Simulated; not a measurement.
One start relaxed at several levels (unnamed code in 6-31G; correlated levels with the program's default frozen cores; the program runs unrestricted): PH4, start shape: square pyramidal with the centre at the apex.

```xyz
5

P      0.0000     0.0000     0.4740
H      1.2706     0.0000    -0.1185
H      0.0000     1.2706    -0.1185
H     -1.2706     0.0000    -0.1185
H      0.0000    -1.2706    -0.1185
```
Charge 0, spin multiplicity 2.

FCI started from a stationary point reached with frozen-core CCSD(T)/6-31G. The start has about C4v symmetry, which a relaxation tends to keep; saddle points are then followed down their imaginary modes, and whether a run stops on one can hang on numerical noise. Bonds are judged by distance (1.2 times the sum of covalent radii, 1.32 for bridging hydrogen, 1.5 where pieces are held stiffly; atoms across a flat four-ring of two O, N, S or halogen bridges, and doubly bridged s-block atoms, are not joined).

The multiplicity alone is fixed; the levels may sit in different spatial states.

| level | first stationary point | lowering from it (kcal/mol) | final structure | point group | P–H bonds (Å) | lowest mode (cm⁻¹) | rough cost (core-s, shared machine) |
|---|---|---|---|---|---|---|---|
| HF | saddle of order 3, 1411i, 569i, 569i cm⁻¹ | 46.4 | separated H3P + H (closest contact H···H 3.9 Å), P.[H] | Cs | 1.426 | 23 | 30 |
| B3LYP (VWN5) | first-order saddle, 1176i cm⁻¹ | 27.8 | same bonds, four-coordinate with largest angles of 172° and 98° | C2v | 1.439 to 1.606 | 749 | 20 |
| MP2 | saddle of order 3, 1386i, 197i, 197i cm⁻¹ | 42.0 | separated H3P + H (closest contact H···H 3.8 Å), P.[H] | Cs | 1.445 | 30 | 30 |
| CCSD(T) | first-order saddle, 1266i cm⁻¹ | 35.9 | separated H3P + H (closest contact H···H 3.8 Å), P.[H] | Cs | 1.459 | 30 | 100 |
| FCI | first-order saddle, 1244i cm⁻¹ | 35.4 | separated H3P + H (closest contact H···H 3.8 Å), P.[H] | Cs | 1.459 | 27 | 6000 (from a pre-relaxed start) |

HF: At the end point <S²> = 0.75.
HF: At the first point: <S²> is 0.86 against 0.75 for a pure state.
HF, MP2, CCSD(T), FCI: At the end point: Which piece holds the spin is not read from the run.
HF, MP2, CCSD(T), FCI: At the end point: Distances between the pieces and their soft modes are only loosely converged.
B3LYP (VWN5): At the end point <S²> = 0.76.
MP2, CCSD(T): At the end point <S²> of the reference = 0.75.
MP2: At the first point: <S²> of the reference determinant is 0.86 against 0.75 for a pure state.
CCSD(T): At the first point: <S²> of the reference determinant is 0.88 against 0.75 for a pure state.
FCI: Full CI is exact only within this basis and frozen core, and gives the lowest state of the symmetry of its starting determinant.
